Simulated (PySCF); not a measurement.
Bonds: Cu1-N2 1.964 Å, Cu1-C6 1.934 Å, C6-F7 1.361 Å, C6-F8 1.361 Å, C6-F9 1.362 Å. N2 carries H3, H4, H5.

No solvent model, fast rotation and ring inversion assumed for equivalent nuclei, single conformer, non-relativistic Hamiltonian. Structure optimised with PBE0-D3(BJ)/def2-SVP; σ from GIAO-B3LYP/pcSseg-1 (pcSseg-2 on Cu); PySCF 2.14.

Shifts are taken against calculated references (same method and geometry level): 13C (σ = 179.24 ppm), 1H (σ = 31.38 ppm) against TMS; 15N (σ = 263.54 ppm) against NH3; 19F (σ = 171.94 ppm) against CFCl3.

```
   atoms  nucleus  count  δ (ppm)
H3/H4/H5       1H      3     1.45
      C6      13C      1        ?
F7/F8/F9      19F      3    -41.8
      N2      15N      1        ?
```

Question: Fill in the missing shifts.

Answer: 
- C6: 154.1 ppm, carbon bonded to Cu, 3 F
- N2: 8.6 ppm, nitrogen bonded to Cu, 3 H

OH/NH shifts are gas-phase values; hydrogen bonding in solution moves them, usually downfield. Shifts are as computed, not scaled to solution data. Of 1309 compounds with measured shifts, 239 miss one by over three times the rms of a fit or turn the order of signals round; such compounds aren't used in these exercises. Unscaled 19F shifts against computed CFCl3 carry errors that often reach 10 to 50 ppm. Experimental scales use liquid or dissolved standards, which lie at an offset from isolated NH3 (liquid NH3: subtract about 20 ppm).

Time and hardware: the B3LYP/pcSseg-1 Cu:pcSseg-2 NMR shielding run behind this (9 atoms in its input) needed 46 s on one thread of Intel Xeon at 2.5 GHz, with a peak memory of 1.1 GiB. The host was shared with other jobs.
